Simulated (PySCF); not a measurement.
C₅H₇FO, SMILES C1[C@@](CC=1)(F)OC. Atoms are numbered in the order given.

```xyz
14

C      1.9825    -0.3722    -0.5861
O      1.2320     0.5866     0.1194
C     -0.1174     0.3336     0.2888
F     -0.5339     1.2716     1.1899
C     -0.5940    -1.0815     0.6048
C     -1.3755    -1.1334    -0.4858
C     -1.0388     0.2646    -0.9830
H      3.0110     0.0096    -0.6434
H      1.9940    -1.3519    -0.0755
H      1.6102    -0.5264    -1.6161
H     -0.3858    -1.7660     1.4301
H     -2.0429    -1.9015    -0.8844
H     -1.8605     0.9973    -0.9553
H     -0.5189     0.3353    -1.9524
```

Coordinates come from a B3LYP-D3(BJ)/def2-SVP optimisation. The structure was generated by enumeration; whether it is a known compound was not checked. The values are those of a single conformer.

These are ωB97X/def2-TZVP in PySCF values and carry that method's errors.

ESP charges are fitted to the potential on shells at 1.4 to 2.0 van der Waals radii. Atomic charges (e):

```json
[
 {"atom": "C1", "ESP fit": "-0.21", "IAO": "-0.19", "Mulliken": "-0.19", "meta-Löwdin": "-0.11", "Löwdin": "-0.34"},
 {"atom": "O2", "ESP fit": "-0.38", "IAO": "-0.39", "Mulliken": "-0.29", "meta-Löwdin": "-0.38", "Löwdin": "0.20"},
 {"atom": "C3", "ESP fit": "0.72", "IAO": "0.51", "Mulliken": "0.55", "meta-Löwdin": "0.50", "Löwdin": "-0.45"},
 {"atom": "F4", "ESP fit": "-0.28", "IAO": "-0.32", "Mulliken": "-0.21", "meta-Löwdin": "-0.31", "Löwdin": "0.15"},
 {"atom": "C5", "ESP fit": "-0.41", "IAO": "-0.21", "Mulliken": "-0.35", "meta-Löwdin": "-0.18", "Löwdin": "-0.11"},
 {"atom": "C6", "ESP fit": "-0.04", "IAO": "-0.12", "Mulliken": "-0.10", "meta-Löwdin": "-0.09", "Löwdin": "-0.11"},
 {"atom": "C7", "ESP fit": "-0.44", "IAO": "-0.30", "Mulliken": "-0.28", "meta-Löwdin": "-0.24", "Löwdin": "-0.18"},
 {"atom": "H8", "ESP fit": "0.16", "IAO": "0.16", "Mulliken": "0.14", "meta-Löwdin": "0.13", "Löwdin": "0.12"},
 {"atom": "H9", "ESP fit": "0.10", "IAO": "0.13", "Mulliken": "0.11", "meta-Löwdin": "0.10", "Löwdin": "0.11"},
 {"atom": "H10", "ESP fit": "0.09", "IAO": "0.12", "Mulliken": "0.10", "meta-Löwdin": "0.09", "Löwdin": "0.10"},
 {"atom": "H11", "ESP fit": "0.21", "IAO": "0.15", "Mulliken": "0.14", "meta-Löwdin": "0.12", "Löwdin": "0.13"},
 {"atom": "H12", "ESP fit": "0.14", "IAO": "0.15", "Mulliken": "0.14", "meta-Löwdin": "0.12", "Löwdin": "0.13"},
 {"atom": "H13", "ESP fit": "0.16", "IAO": "0.15", "Mulliken": "0.12", "meta-Löwdin": "0.12", "Löwdin": "0.14"},
 {"atom": "H14", "ESP fit": "0.16", "IAO": "0.13", "Mulliken": "0.11", "meta-Löwdin": "0.11", "Löwdin": "0.13"}
]
```

Computed Mayer and Wiberg (Löwdin basis) orders of the bonds:
```
bond    Mayer  Wiberg
------  -----  ------
C1–O2    0.95    1.49
O2–C3    1.10    1.53
C3–F4    1.08    1.66
C3–C5    0.92    1.09
C5–C6    1.79    1.98
C3–C7    0.98    1.05
C6–C7    1.03    1.18
C1–H8    0.98    0.93
C1–H9    0.97    0.93
C1–H10   0.97    0.93
C5–H11   0.96    0.87
C6–H12   0.95    0.88
C7–H13   0.95    0.86
C7–H14   0.95    0.87
```
